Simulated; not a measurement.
Reactions of `C[O][AlH][SeH]`.

Computed with an electronic-structure code on PBE0-D4/def2-TZVP structures; ΔE is electronic, products minus reactants. CCSD(T)/CBS is the MP2 limit (def2-TZVPP, def2-QZVPP) plus CCSD(T) − MP2 in def2-TZVPP, frozen cores. This one scheme is used for every species, atoms too. Functionals use def2-TZVPP. B3LYP here is the variant with VWN-RPA as its local correlation; programs differ in this. Open shells (•) are unrestricted, without spin–orbit coupling. Spin–orbit coupling would lower the free atoms: a little for Al, C, O; clearly for Se. For Ge, Se outer-core shells are correlated without core-valence functions, so the limit isn't a true one: a few kJ/mol of doubt a bond, and 10 to 20 or more in all where bonds break to atoms. Scalar relativity is left out up to krypton. One conformer a species, not always the lowest. Close contacts that the SMILES don't draw, and that count in the energies: Se···Al 2.72 Å in `[OH][AlH][CH2][SeH]`.

```csv
reaction,CCSD(T)/CBS(def2) (kcal/mol)
`C[O][AlH][SeH]` + PH₃ → `P[SeH]` + `C[O][AlH2]`,26.9
`C[O][AlH][SeH]` → Al• + C• + 5 H• + O• + Se•,?
`C[O][AlH][SeH]` + H–F → `C[O][AlH][F]` + H₂Se,?
`C[O][AlH][SeH]` + NH₃ → `C[O][AlH][NH2]` + H₂Se,8.3
`C[O][AlH][SeH]` + H₂ → `C[O][AlH2]` + H₂Se,26.1
`C[O][AlH][SeH]` + `[F][GeH]([F])[Cl]` → `[F][Ge]([F])([Cl])[SeH]` + `C[O][AlH2]`,17.3
`C[O][AlH][SeH]` + `CC` → `CC[SeH]` + `C[O][AlH2]`,?
`C[O][AlH][SeH]` → `[OH][AlH][CH2][SeH]`,13.1
`C[O][AlH][SeH]` + CH₃OH → `C[O][AlH][O]C` + H₂Se,-2.1
`C[O][AlH][SeH]` + `CC` → `C[CH2][AlH][SeH]` + CH₃OH,34.6
```

**Question.** Fill in the missing values. (Best estimate.)

**Answer.** The calculation gave: `C[O][AlH][SeH]` → Al• + C• + 5 H• + O• + Se•: +730.1 kcal/mol; `C[O][AlH][SeH]` + H–F → `C[O][AlH][F]` + H₂Se: -15.2 kcal/mol; `C[O][AlH][SeH]` + `CC` → `CC[SeH]` + `C[O][AlH2]`: +40.8 kcal/mol.

Largest T1 diagnostic: 0.018, for Al•.

Wall times of runs on species here (2 to 12 atoms): PBE0-D4/def2-TZVPP single point (18 runs), 0.05 to 5.5 s each on 2 to 4 threads; CCSD(T)/def2-TZVPP single point (18 runs), 0.1 s to 2.9 min each on 2 to 4 threads, plus one NVIDIA H100 GPU for one of the runs; PBE0-D4/def2-TZVP relaxation (18 runs), 0.15 to 83 s each on 2 to 4 threads; PBE0-D4/def2-TZVP vibrational analysis (16 runs), 0.15 s to 2.5 min each on 2 to 4 threads. They ran on various AMD EPYC, Arm Neoverse and Intel Xeon processors (where recorded). Some hosts and some GPUs were shared, and the program was a development build.
